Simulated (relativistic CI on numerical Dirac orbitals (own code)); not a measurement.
Computed by Dirac-Coulomb-Breit CI, KLI orbitals optimised for each configuration, model QED, unscaled Slater integrals (own radial code, finite nucleus).

CI space (outside the closed core [Kr] 4d10): 4f14.5s2.5p6, 4f14.5s2.5p5.5d, 4f14.5s2.5p5.5f, 4f14.5s.5p6.5d, 4f14.5s2.5p5.5g, 4f14.5s.5p6.5f, 4f14.5s2.5p5.6s, 4f14.5s.5p6.5g, 4f14.5s2.5p5.6p, 4f14.5s2.5p5.6d, 4f14.5s.5p6.6s, 4f13.5s2.5p6.5d, 4f14.5s2.5p5.6f, 4f14.5s.5p6.6p, 4f14.5p6.5d.5f, 4f14.5p6.5d2, 4f14.5p5.5d3, 4f14.5p5.5d2.5f, 4f14.5p5.5d2.5g, 4f14.5p5.5d2.6s, 4f14.5p6.5f2, 4f14.5p5.5d.5f2, 4f14.5p5.5f3, 4f14.5p5.5f2.5g, 4f14.5p5.5f2.6s, 4f14.5p6.5g2, 4f14.5p5.5d.5g2, 4f14.5p5.5f.5g2, 4f14.5p5.5g3, 4f14.5p5.5g2.6s. Double excitations out of closed p, d and f shells are left out; levels of such configurations are missing from the list, as are those of other unlisted configurations, and high levels can miss mixing partners. These lack a partner that the ground configuration has and come out too high: 4f14.5s2.5p5.6p, 4f14.5s2.5p5.6d, 4f13.5s2.5p6.5d, 4f14.5s2.5p5.6f.

At this charge energies of transitions that change n are usually good to better than 1 %, and those within a shell (Δn = 0) to a few per cent.

Outline of the computed level scheme of Ds XLIII. Lowest level of each configuration: 4f14.5s2.5p6 1S_0 at 0.000 eV; 4f14.5s2.5p5.5d 3P°_0 at 154.547 eV; 4f14.5s2.5p5.5f 3D_1 at 400.088 eV; 4f14.5s2.5p5.6s 3P°_2 at 491.335 eV; 4f14.5s.5p6.5d 3D_1 at 509.316 eV; 4f14.5s2.5p5.6p 3P_1 at 546.084 eV; 4f14.5s2.5p5.5g 3F°_2 at 609.596 eV.

Some strong electric-dipole decays among the lowest 45 levels: 4f14.5s2.5p5.5d 3D°_1 → 4f14.5s2.5p6 1S_0 (8.1e+12 s⁻¹); 4f14.5s2.5p5.6s 1P°_1 → 4f14.5s2.5p6 1S_0 (5.0e+12 s⁻¹); 4f14.5s.5p6.5d 3D_2 → 4f14.5s2.5p5.5d 3F°_3 (4.0e+12 s⁻¹); 4f14.5s.5p6.5d 3D_3 → 4f14.5s2.5p5.5d 3F°_4 (3.7e+12 s⁻¹); 4f14.5s.5p6.5d 3D_1 → 4f14.5s2.5p5.5d 3P°_1 (3.0e+12 s⁻¹); 4f14.5s2.5p5.6p 3D_2 → 4f14.5s2.5p5.5d 3F°_3 (2.8e+12 s⁻¹); 4f14.5s.5p6.5d 3D_1 → 4f14.5s2.5p5.5d 3D°_2 (2.5e+12 s⁻¹); 4f14.5s.5p6.5d 1D_2 → 4f14.5s2.5p5.5d 1D°_2 (2.5e+12 s⁻¹).

LS names give the leading component of a level, which can be under half, so a name can repeat, a term be missing and a line seem to break the LS rules.

Run time: the calculation behind this took 6.7 s of wall time on one thread of Arm Neoverse V2. The host was shared, so the time is rough.
